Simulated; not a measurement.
Total energies of C₆H₂₂Si₆, a cluster cut from zinc blende SiC (hydrogen-capped) from the program at PBE0-D4/def2-TZVP, gas phase (1 Eh = 27.2114 eV = 2625.5 kJ/mol). The reference geometry is relaxed at PBE-D4/def2-SVP.

| atom | x (Å) | y (Å) | z (Å) |
| --- | --- | --- | --- |
| Si1 | 2.525 | 0.395 | 2.176 |
| Si2 | -1.499 | 1.760 | 0.614 |
| Si3 | 3.171 | -0.872 | -0.673 |
| Si4 | -0.869 | 0.524 | -2.166 |
| Si5 | 0.213 | -0.898 | 0.447 |
| Si6 | -3.843 | 0.456 | -1.073 |
| C7 | 3.797 | -0.483 | 1.075 |
| C8 | -0.241 | 0.748 | -0.387 |
| C9 | 0.910 | -0.597 | 2.186 |
| C10 | -3.155 | 0.840 | 0.653 |
| C11 | 1.532 | -1.818 | -0.559 |
| C12 | -2.524 | -0.399 | -2.135 |
| H13 | 2.265 | 1.778 | 1.632 |
| H14 | 3.061 | 0.554 | 3.577 |
| H15 | -1.692 | 3.108 | -0.035 |
| H16 | -0.993 | 2.004 | 2.015 |
| H17 | 2.959 | 0.418 | -1.426 |
| H18 | 4.197 | -1.676 | -1.434 |
| H19 | -1.064 | 1.876 | -2.806 |
| H20 | 0.142 | -0.226 | -2.999 |
| H21 | -1.032 | -1.751 | 0.544 |
| H22 | -4.247 | 1.748 | -1.738 |
| H23 | -5.074 | -0.411 | -0.966 |
| H24 | 4.725 | 0.127 | 1.014 |
| H25 | 4.078 | -1.442 | 1.565 |
| H26 | 0.694 | 1.351 | -0.444 |
| H27 | 0.159 | -0.078 | 2.818 |
| H28 | 1.104 | -1.584 | 2.662 |
| H29 | -3.900 | 1.437 | 1.221 |
| H30 | -3.018 | -0.116 | 1.205 |
| H31 | 1.156 | -2.034 | -1.582 |
| H32 | 1.723 | -2.800 | -0.073 |
| H33 | -2.906 | -0.515 | -3.172 |
| H34 | -2.353 | -1.423 | -1.737 |

| state | geometry | energy (Eh) |
| --- | --- | --- |
| charge 0 singlet | reference | -1978.10055 |
| charge 1 doublet | reference | -1977.75761 |
| charge -1 doublet | reference | -1978.05791 |
| charge -1 doublet | relaxed at PBE-D4/def2-SVP | -1978.06547 |
| free Si atom (triplet) | – | -289.24943 |
| free C atom (triplet) | – | -37.80537 |
| free H atom (doublet) | – | -0.50104 |

Single mean-field runs in def2-TZVP are fitted with def2-universal-jkfit.

Problem. Work out the vertical ionisation energy to the doublet.

Solution. E(charge 1 doublet) − E(charge 0 singlet) = -1977.75761 − (-1978.10055) = 0.34294 Eh = 9.33 eV. For comparison, −ε of the highest occupied level is 7.95 eV at this level, 1.38 eV less.

Problem. Work out the vertical electron affinity, to the doublet.

Solution. E(charge 0 singlet) − E(charge -1 doublet) = -1978.10055 − (-1978.05791) = -0.04264 Eh = -1.16 eV; negative, so the extra electron isn't bound. The basis lacks diffuse functions, which makes affinities too small.

Problem. Give the fundamental gap IE − EA, the Mulliken electronegativity (IE + EA)/2 and the hardness (IE − EA)/2.

Solution. From the values in Eh: IE − EA = 0.34294 − (-0.04264) = 0.38558 Eh = 10.49 eV; (IE + EA)/2 = 4.09 eV; (IE − EA)/2 = 5.25 eV. The HOMO–LUMO gap of the same run is 8.08 eV, 2.41 eV smaller than the fundamental gap.

Problem. How much does the charge -1 doublet relax, and what is the adiabatic electron affinity?

Solution. Relaxation: -1978.05791 − (-1978.06547) = 0.00756 Eh = 0.21 eV. Adiabatic electron affinity: -0.03508 Eh = -0.95 eV, without zero-point energy. 

Problem. What is the binding energy per atom against free atoms?

Solution. Atoms: 6 × (-289.24943) + 6 × (-37.80537) + 22 × (-0.50104) = -1973.35168 Eh. Binding: -1973.35168 − (-1978.10055) = 4.74887 Eh = 129.22 eV, or 3.80 eV for each of 34 atoms (no zero-point energy, no counterpoise term).

At PBE0-D4/def2-TZVP the highest occupied level of the charge -1 doublet lies above zero (up to 2.34 eV). By energy differences it is unbound by 1.16 eV (vertical, against the charge 0 singlet, at PBE0-D4/def2-TZVP) and held by the finite basis. At PBE0-D4/def2-TZVP the highest occupied level of the relaxed charge -1 doublet lies above zero (up to 1.72 eV). By energy differences it is unbound by 0.95 eV (each at its own geometry, against the charge 0 singlet, at PBE0-D4/def2-TZVP) and held by the finite basis.

Timing: 4 timed runs behind this (PBE0-D4/def2-TZVP single point; inputs of 34 atoms) took 6 to 17 s of wall time each, on one NVIDIA H100 GPU, with 2 threads of AMD EPYC 7R13. Launch command: `dft run in.yaml --threads 2 --pin off --events-out ev --progress --plain --max-ram 32768MiB --backend cuda --devices 0, --max-vram 18GiB`. The hosts and some GPUs were shared, so the times are rough. The program was a development build.
